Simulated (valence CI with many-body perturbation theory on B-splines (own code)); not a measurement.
# Ra47+ in three bases

Computed by valence CI with perturbative core correlation (CI+MBPT): five valence electrons over a frozen Dirac-Fock core [Kr], a basis of 7 s, 7 p, 8 d, 6 f, 4 g, 1 h functions for each j, with the one-electron correlation potential Σ1 (screened to all orders), the two-electron term Σ2, the three-electron term Σ3, Breit, model QED; selected single and double excitations, second order for the rest, scaled by the run's own slope (own B-spline code, finite nucleus).

No measured spectrum was set against this ion. As an estimate, large intervals hold to a few tenths of a per cent, small ones and those within an open d or f shell to about a per cent. Among the levels kept, up to 390 cm⁻¹ of a level comes from second order outside the variational space, and about a tenth of that is noise between levels of different J, which matters for small intervals. Only levels of the ground parity were solved; by the run's estimate the other parity begins above the list, which can be wrong where configurations are misplaced.

The reference run has the lowest level (4d3/2^4 4d5/2) J=5/2 and an ionisation energy of 2545.45 eV. Its largest variational space holds 19998 state functions.

Levels are named by their leading jj configuration (3d3/2^4 stands for four electrons in 3d with j = 3/2), which in mixed levels can hold well under half, so a name can repeat and another be missing. Letters in brackets count levels of one name in rising energy.

Changed runs:
A. basis 6 s, 6 p, 5 d, 5 f, 1 g
B. basis 5 s, 5 p, 4 d, 4 f

Excitation energies of the reference run in cm⁻¹, and shifts in cm⁻¹:

```
                      Level  Reference      A      B
(4d3/2^3 4d5/2^2) J=5/2 [a]     311074   -313   -729
(4d3/2^3 4d5/2^2) J=7/2 [a]     357476   -143   +128
(4d3/2^3 4d5/2^2) J=3/2 [a]     363969   -102   +122
   (4d3/2^3 4d5/2^2) J=11/2     367313    -28   +149
    (4d3/2^3 4d5/2^2) J=9/2     386277    -89   +532
(4d3/2^3 4d5/2^2) J=5/2 [b]     400543    -62   +874
    (4d3/2^3 4d5/2^2) J=1/2     415648    -26   +979
(4d3/2^3 4d5/2^2) J=7/2 [b]     416960   -1.9  +1006
(4d3/2^3 4d5/2^2) J=3/2 [b]     487528   +156  +1569
(4d3/2^2 4d5/2^3) J=5/2 [a]     663703   -346   -715
(4d3/2^2 4d5/2^3) J=7/2 [a]     699808   -281    -66
   (4d3/2^2 4d5/2^3) J=11/2     705753   -174   -100
     Ionisation energy (eV)    2545.45  -0.08  -0.21
```

Run times: 3 timed runs behind this needed 32 to 80 s of wall time each, on one thread of Intel Xeon 6975P-C (Granite Rapids). The hosts were shared, so the times are rough.
